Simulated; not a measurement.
Se4+, 30 electrons, occupied as [Ar] 3d10 4s2.

Calculated with a radial shooting solver on a logarithmic mesh with Libxc functionals: scalar-relativistic Kohn-Sham, r2SCAN, spin-polarised, spherical densities, finite nucleus; meta-GGA in the generalised Kohn-Sham scheme; Fermi nuclear charge, rms radius 4.14 fm.

Energy parts (hartree):
total: -2426.50799
kinetic: 2476.30668
electron-nucleus: -5792.97754
Hartree: 976.91173
exchange-correlation: -86.74886

Orbitals (lengths in bohr, moments of r in powers of bohr):
orbital,occ.,eigenvalue (hartree),<1/r>,<r^2>
1s,2,-462.7268,34.56,0.002618
2s,2,-61.46896,7.649,0.04518
2p,6,-54.22163,7.476,0.03584
3s,2,-9.95336,2.494,0.3770
3p,6,-7.65632,2.339,0.4048
3d,10,-3.87684,2.043,0.4815
4s,2,-2.27905,0.8319,2.856
4p,0,-1.75297,0.7384,3.541
4d,0,-0.97785,0.5935,5.550

The highest occupied level is 4s at -62.016 eV. The density falls to 0.001 e/bohr^3 at r = 2.93 bohr. The electron density at the nucleus is 4.027e+04 e/bohr^3 (large components only). Summed over all electrons, <r^2> = 14.02 bohr^2, which gives a Langevin (diamagnetic) susceptibility term of -11.1 x 10^-6 cm^3/mol.

The calculation behind this took 0.16 s (wall time) on one thread (processor not recorded).
